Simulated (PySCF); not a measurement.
Eu(NC)3 at several levels of theory

Computed with PySCF 2.14.0 (density fitting, no spin-orbit coupling) at the geometry relaxed with r2SCAN:

```xyz
7
Eu(NC)3 (singlet in the valence; each metal's 4f electrons, 6 of them, lie in its core potential, out of spins and levels)
Eu    0.0000    0.0000    0.0000
N     2.2447    0.0000    0.0000
C     3.4359   -0.0001    0.0000
N    -1.1223    1.9440    0.0000
C    -1.7179    2.9756    0.0000
N    -1.1224   -1.9439    0.0000
C    -1.7180   -2.9755    0.0000
```

| level | basis | state | HOMO (eV) | gap (eV) | charge on Eu1 (e) | population of f-type functions on Eu1 (polarisation alone where 4f lies in the core) | dipole about the centre of mass (D) | largest force component (eV/Å) |
| --- | --- | --- | --- | --- | --- | --- | --- | --- |
| r2SCAN | Eu lcecp-1-SVP with ECP52, N def2-SVP, C def2-SVP | singlet | -7.53 | 3.70 | 1.40 | 0.06 | 0.00 | 0.02 |
| PBE0 | the same | singlet | -8.72 | 5.21 | 1.41 | 0.06 | 0.00 | 0.45 |
| BLYP | the same | singlet | -7.00 | 2.68 | 1.16 | 0.06 | 0.00 | 0.90 |
| M06-L | the same | singlet | -7.38 | 3.90 | 1.55 | 0.06 | 0.00 | 0.17 |
| revPBE | the same | singlet | -7.08 | 2.85 | 1.25 | 0.06 | 0.00 | 1.17 |

In the lcecp rows the 4f levels are missing from HOMO and gap, and the state counts the valence alone.

Charges are Mulliken's, which hang on the basis. The relaxation used the grid (50, 194), these runs (75, 302) or, all-electron (x2c bases, spin-free X2C Hamiltonian), (99, 590).

What does r2SCAN with Eu lcecp-1-TZVP with ECP52, N def2-TZVP, C def2-TZVP give here?

state singlet, HOMO (eV) -7.67, gap (eV) 3.85, charge on Eu1 (e) 1.83, population of f-type functions on Eu1 (polarisation alone where 4f lies in the core) 0.06, dipole about the centre of mass (D) 0.00, largest force component (eV/Å) 0.94. Time: 31 s on 2 threads of Arm Neoverse V2, with other jobs on the host, from free ions and atoms.

In the first row's basis the gap widens with exact exchange: 2.7 to 3.9 eV for BLYP, revPBE, r2SCAN, M06-L (none); 5.2 eV for PBE0 (a fixed share).

No frequency check is given that shows the relaxed geometry to be a minimum. An lcecp potential fixes the number of 4f electrons, so in runs with it no electron can move into or out of that shell.
